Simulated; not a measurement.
Results of a calculation; reference values are marked as such.
Species: Rn14+. Configuration: [Xe] 4f14 5d4. Level of theory: scalar-relativistic Kohn-Sham, Slater X-alpha with alpha = 0.769, spin-polarised, spherical densities, finite nucleus; open shells are filled with parallel spins first (spin-orbit coupling, left out, can overturn this in heavy ions); Fermi nuclear charge, rms radius 5.6915 fm (a radial shooting solver on a logarithmic mesh with Libxc functionals).

Radial electron density D(r) = 4 pi r^2 rho(r):

```
   r/bohr * D(r) (the largest magnitude, 165, reaches the edge; | marks zero)
0.0007654 |   *
0.0008769 |   *
 0.001005 |    *
 0.001151 |     *
 0.001319 |       *
 0.001499 |        *
 0.001717 |          *
 0.001967 |            *
 0.002254 |              *
 0.002582 |                *
 0.002958 |                   *
 0.003389 |                      *
 0.003883 |                         *
 0.004449 |                            *
 0.005097 |                               *
 0.005839 |                                  *
  0.00669 |                                    *
 0.007604 |                                      *
 0.008711 |                                       *
 0.009981 |                                        *
  0.01143 |                                       *
   0.0131 |                                      *
  0.01501 |                                    *
   0.0172 |                                   *
   0.0197 |                                   *
  0.02257 |                                    *
  0.02586 |                                       *
  0.02963 |                                           *
  0.03394 |                                                *
  0.03889 |                                                    *
   0.0442 |                                                      *
  0.05063 |                                                      *
  0.05801 |                                                   *
  0.06646 |                                              *
  0.07614 |                                           *
  0.08724 |                                           *
  0.09995 |                                              *
   0.1145 |                                                  *
   0.1312 |                                                   *
   0.1503 |                                                *
   0.1722 |                                         *
   0.1973 |                                 *
    0.226 |                              *
   0.2569 |                               *
   0.2943 |                                  *
   0.3372 |                                   *
   0.3863 |                               *
   0.4426 |                        *
   0.5071 |                 *
   0.5809 |            *
   0.6656 |         *
   0.7625 |        *
   0.8736 |      *
    1.001 |    *
    1.147 |  *
    1.303 |*
    1.493 |*
    1.711 *
     1.96 *
    2.245 *
    2.572 *
    2.947 *
```

D(r) has 4 maxima, at r = 0.00974, 0.0464, 0.129, 0.327 bohr, and minima at 0.0192, 0.0825, 0.233 bohr, inside which lie 1.87, 10.93, 30.22 electrons.

Cost: the run behind this needed 0.23 s on one thread (processor not recorded).
